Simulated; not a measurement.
Reactions of `[NH2][Al]([NH2])[OH]`.

Isolated molecules relaxed with PBE0-D4/def2-TZVP; ΔE leaves out vibrations. CCSD(T)/CBS is the MP2 limit (def2-TZVPP, def2-QZVPP) plus CCSD(T) − MP2 in def2-TZVPP, frozen cores. Small cases extrapolate CCSD(T) itself. Functionals use def2-TZVPP. Open shells (•) are unrestricted, without spin–orbit coupling. Spin–orbit coupling would lower the free atoms: a little for Al, O. Bonds to Br are less sure, by a few kJ/mol each and by 10 to 20 or more in all where they break to atoms, as the def2 sets lack core-valence functions. Scalar relativity is left out up to krypton. Each species was taken in one conformer, which may not be the lowest.

```csv
reaction,CCSD/CBS(def2) (kJ/mol),B2PLYP (kJ/mol),r2SCAN-D4 (kJ/mol)
`[NH2][Al]([NH2])[OH]` + CH₃NH₂ → `C[NH][Al]([NH2])[OH]` + NH₃,3,4,2
`[NH2][Al]([NH2])[OH]` → Al• + 5 H• + 2 N• + O•,3198,3214,3225
`[NH2][Al]([NH2])[OH]` + H₂ → `[NH2][AlH][OH]` + NH₃,61,58,63
`[NH2][Al]([NH2])[OH]` + HBr → `[NH2][Al]([NH2])[Br]` + H₂O,-39,-33,-38
`[NH2][Al]([NH2])[OH]` + H–F → `[NH2][Al]([OH])[F]` + NH₃,-101,-106,-104
`[NH2][Al]([NH2])[OH]` + `C=N` → `C=[N][Al]([NH2])[OH]` + NH₃,25,21,20
`[NH2][Al]([NH2])[OH]` + HBr → `[NH2][Al]([OH])[Br]` + NH₃,-81,-79,-82
`[NH2][Al]([NH2])[OH]` + H–F → `[NH2][Al]([NH2])[F]` + H₂O,-58,-58,-58
`[NH2][Al]([NH2])[OH]` + `O[SiH3]` → `[NH2][Al]([NH2])[O][SiH3]` + H₂O,-32,-28,-28
`[NH2][Al]([NH2])[OH]` + H₂S → `[NH2][Al]([NH2])[SH]` + H₂O,21,26,20
```

Task: Give the CCSD(T)/CBS values in the same order. (Best estimate.)

Result: Computed: 2, 3257, 63, -40, -99, 25, -81, -56, -31, 19 kJ/mol.

Largest T1 diagnostic: 0.018, for Al•.

Extrapolated directly: `[NH2][Al]([NH2])[OH]` → Al• + 5 H• + 2 N• + O•; `[NH2][Al]([NH2])[OH]` + H₂ → `[NH2][AlH][OH]` + NH₃; `[NH2][Al]([NH2])[OH]` + H–F → `[NH2][Al]([NH2])[F]` + H₂O.

Wall-clock times of runs on species here (2 to 12 atoms): PBE0-D4/def2-TZVPP single point (19 runs), 0.05 to 4.1 s each on 2 to 4 threads; CCSD(T)/def2-QZVPP single point (10 runs), 0.15 to 37 s each on 2 threads, plus one NVIDIA H100 GPU for 3 of the runs; PBE0-D4/def2-TZVP relaxation (19 runs), 0.15 to 76 s each on 2 to 4 threads; PBE0-D4/def2-TZVP vibrational analysis (17 runs), 0.15 s to 2.8 min each on 2 to 4 threads. They ran on various AMD EPYC and Arm Neoverse processors (where recorded). Some hosts and some GPUs were shared, and the program was a development build.
